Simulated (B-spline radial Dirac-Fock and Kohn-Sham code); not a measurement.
Method: Dirac-Fock energy differences between relaxed states, corrected for Breit and QED terms. Computed with a radial atomic solver. Correlation energy is missing from these numbers.

Q: An atom or ion in its tabulated ground configuration has these computed binding energies (the last is its least bound level). Which is it?

```tsv
level	binding energy (eV)
1s	157574.4
2p1/2	33677.8
3s	12273.0
3p1/2	11841.4
3d5/2	9210.7
4s	5940.1
4p	5357.7
```

A: Lr⁶⁹⁺: Z = 103 with 34 electrons, [Ar] 3d10 4s2 4p4. The hydrogen-like estimate √(E/Ry) = 107.6 for the K level lies 4.6 above Z (screening lowers it, relativity raises it); the outermost level, at 5357.7 eV, fixes the charge.
